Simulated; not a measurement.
All-electron atom: Tb VI in [Kr] 4d10 4f6.75 5s2 5p5 6s0.25 (fractional occupations, a model configuration). Method: Dirac Kohn-Sham, LDA (Slater exchange, Perdew-Zunger correlation), spin-unpolarised, spherical densities, finite nucleus; open shells fill j = l - 1/2 first; Fermi nuclear charge, rms radius 5.06 fm; computed with a radial shooting solver on a logarithmic mesh with Libxc functionals.

X-ray form factor f0, the Fourier transform of the density (f0(0) = 60):

sin(theta)/lambda (1/angstrom),f0 (electrons)
0.05,59.461
0.1,57.930
0.15,55.629
0.2,52.836
0.25,49.812
0.3,46.758
0.4,41.060
0.5,36.214
0.6,32.178
0.8,25.892
1,21.428
1.25,17.809
1.5,15.465
2,11.887

The calculation behind this took 0.22 s of wall time on one thread (processor not recorded).
